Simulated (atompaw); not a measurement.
## Pseudopotential generation for curium (Cm): PAW (atompaw), LDA (PW92), scalar-relativistic.

Cm (Z = 96), PAW, made with atompaw 4.2.0.5 (LDA (PW92), scalar-relativistic). Core [Rn], reference 5f7 6d1 7s1.5 7p0 (charge +0.5). Waves: 7s (bound); 7s channel at 1.3 Ry; 7p (bound, empty); 7p channel at 4.15 Ry; 6d (bound); 6d channel at 2.7 Ry; 5f (bound); 5f channel at 3.05 Ry. Local part: vpsmatchnc scheme with l = 4 at -0.5 Ry, radius 2.25 bohr. Core correction: smooth core density matched at 2.35 bohr. Augmentation charge: sinc compensation charge, radius 2.70 bohr; PAW radius 3.00 bohr; waves and projectors: bloechl.

Task: Is a potential produced?

Result: No. atompaw 4.2.0.5 stopped with "atompaw: The overlap operator has at least one negative eigenvalue!": the overlap operator built from these waves and projectors is not positive definite.

Run time: the atompaw run behind this lasted 11 s of wall time on one thread (processor not recorded).
